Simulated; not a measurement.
A set of 12 reactions (redistribution), with CCSD(T)/CBS values in kJ/mol:

```json
{"reaction": "`[CH3][Mo](=[O])(=[O])[F]` + `[NH2][Sn]([NH2])([NH2])[Cl]` → `[CH3][Mo](=[O])(=[O])[Cl]` + `[NH2][Sn]([NH2])([NH2])[F]`", "ΔE": "20.6"}
{"reaction": "`[F][AlH][CH2][SiH3]` + `C[O][Al]([F])[SH]` → `[F][AlH][CH2][SiH2]S` + `C[O][AlH][F]`", "ΔE": "12.8"}
{"reaction": "`CB[SiH](O)Cl` + `C[SiH2][GaH2]` → `CB[SiH2]O` + `ClC[SiH2][GaH2]`", "ΔE": "176.5"}
{"reaction": "`C[Se][Sn]([CH3])([F])[Cl]` + `[CH3][AlH][BH]S` → `C[Se][AlH][BH]S` + `[CH3][Sn]([CH3])([F])[Cl]`", "ΔE": "-43.1"}
{"reaction": "`C=CN[SiH3]` + `C[CH2][GeH3]` → `CC[SiH3]` + `C=C[NH][GeH3]`", "ΔE": "36.8"}
{"reaction": "`F[CH2][SnH2][Cl]` + `S[SiH](Cl)Cl` → `[Cl][SnH2][Cl]` + `FC[SiH](S)Cl`", "ΔE": "-10.1"}
{"reaction": "`[CH3][Mo](=[O])(=[O])[F]` + `C[O][Sn][CH3]` → `C[O][Mo](=[O])(=[O])[F]` + `[CH3][Sn][CH3]`", "ΔE": "-13.4"}
{"reaction": "`FB(Cl)Cl` + `C[CH2][Cd][CH3]` → `CCB(F)Cl` + `[CH3][Cd][Cl]`", "ΔE": "-109.6"}
{"reaction": "`[SiH3]B(Cl)[SeH]` + `O[SiH2]OCF` → `FCO[SiH2][SeH]` + `OB([SiH3])Cl`", "ΔE": "-19.9"}
{"reaction": "`C[O][GeH2][CH3]` + `SC[SiH2]S` → `[CH3][GeH2][CH2]S` + `CO[SiH2]S`", "ΔE": "-49.8"}
{"reaction": "`[BH2][SnH2][BH]F` + `NBCl` → `[BH2][SnH2][NH2]` + `FBBCl`", "ΔE": "160.4"}
{"reaction": "`[SiH3]C[SiH2][TeH]` + `[F][AlH][NH][SiH3]` → `[SiH3][NH][AlH][TeH]` + `F[SiH2]C[SiH3]`", "ΔE": "-1.8"}
```

Program: an electronic-structure code. Geometries: PBE0-D4/def2-TZVP. ΔE: electronic, gas phase. CBS: MP2 limit from def2 TZ/QZ plus the TZ coupled-cluster correction, frozen cores. This one scheme is used for every species. DFT in def2-TZVPP. B3LYP here is the variant with VWN-RPA as its local correlation; programs differ in this. def2 core potentials past Kr. For Cd, Ga, Ge, Mo, Se, Sn, Te outer-core shells are correlated without core-valence functions, which leaves a few kJ/mol of doubt a bond. Scalar relativity is left out up to krypton. Each species was taken in one conformer, which may not be the lowest. Close contacts that the SMILES don't draw, and that count in the energies: S···Al 2.56 Å in `[F][AlH][CH2][SiH2]S`; Ga···Cl 2.76 Å in `ClC[SiH2][GaH2]`.

Task: Give the mean, mean absolute and largest difference (level minus CCSD(T)/CBS, kJ/mol) for: PBE-D4, B3LYP-D4, ωB97X-V, ωB97M-V, B2PLYP, PBE, r2SCAN, B3LYP, HF/def2-TZVPP, CCSD/def2-TZVPP, HF/def2-QZVPP, SCS-MP2/def2-QZVPP, HF/CBS(def2), MP2/CBS(def2). (An estimate is asked.)

Result: the program gave:
```json
{"level": "PBE-D4", "mean": "1.3", "mean absolute": "7.2", "largest": "14.3"}
{"level": "B3LYP-D4", "mean": "0.9", "mean absolute": "3.8", "largest": "8.2"}
{"level": "ωB97X-V", "mean": "-1.1", "mean absolute": "4.1", "largest": "11.8"}
{"level": "ωB97M-V", "mean": "0.1", "mean absolute": "3.9", "largest": "10.8"}
{"level": "B2PLYP", "mean": "0.6", "mean absolute": "3.3", "largest": "-8.2"}
{"level": "PBE", "mean": "1.5", "mean absolute": "6.3", "largest": "13.2"}
{"level": "r2SCAN", "mean": "1.0", "mean absolute": "4.8", "largest": "10.4"}
{"level": "B3LYP", "mean": "1.2", "mean absolute": "5.0", "largest": "10.1"}
{"level": "HF/def2-TZVPP", "mean": "-3.3", "mean absolute": "12.9", "largest": "-37.4"}
{"level": "CCSD/def2-TZVPP", "mean": "0.2", "mean absolute": "2.9", "largest": "6.4"}
{"level": "HF/def2-QZVPP", "mean": "-3.5", "mean absolute": "13.0", "largest": "-38.8"}
{"level": "SCS-MP2/def2-QZVPP", "mean": "-0.3", "mean absolute": "2.8", "largest": "-8.7"}
{"level": "HF/CBS(def2)", "mean": "-3.5", "mean absolute": "13.0", "largest": "-39.0"}
{"level": "MP2/CBS(def2)", "mean": "0.5", "mean absolute": "4.3", "largest": "-13.4"}
```

The largest T1 diagnostic in the set is 0.025, for `[CH3][Mo](=[O])(=[O])[F]` (customary mark 0.02).

CCSD(T)/CBS is a level of theory with its own doubt, and the functionals carry their triple-zeta basis error, so these figures describe this set and don't rank the functionals.

Wall times of runs on species here (4 to 12 atoms): PBE-D4/def2-TZVPP single point (47 runs), 0.7 to 19 s each on 2 to 8 threads, plus one NVIDIA H100 GPU for one of the runs; B3LYP-D4/def2-TZVPP single point (47 runs), 1 to 24 s each on 2 to 8 threads, plus one NVIDIA H100 GPU for one of the runs; B97M-V/def2-TZVPP single point (33 runs), 2.2 to 23 s each on 2 to 8 threads, plus one NVIDIA H100 GPU for one of the runs; MP2/def2-QZVPP single point (41 runs), 3.5 to 64 s each on 2 to 8 threads, plus one NVIDIA H100 GPU for 3 of the runs; PBE0-D4/def2-TZVP relaxation (47 runs), 5 s to 2.8 min each on 2 to 8 threads, plus one NVIDIA H100 GPU for 6 of the runs; PBE0-D4/def2-TZVP vibrational analysis (31 runs), 12 s to 3 min each on 2 to 8 threads, plus one NVIDIA H100 GPU for 3 of the runs. They ran on various AMD EPYC, Arm Neoverse and Intel Xeon processors (where recorded). Some hosts and some GPUs were shared with other jobs. The program was a development build.
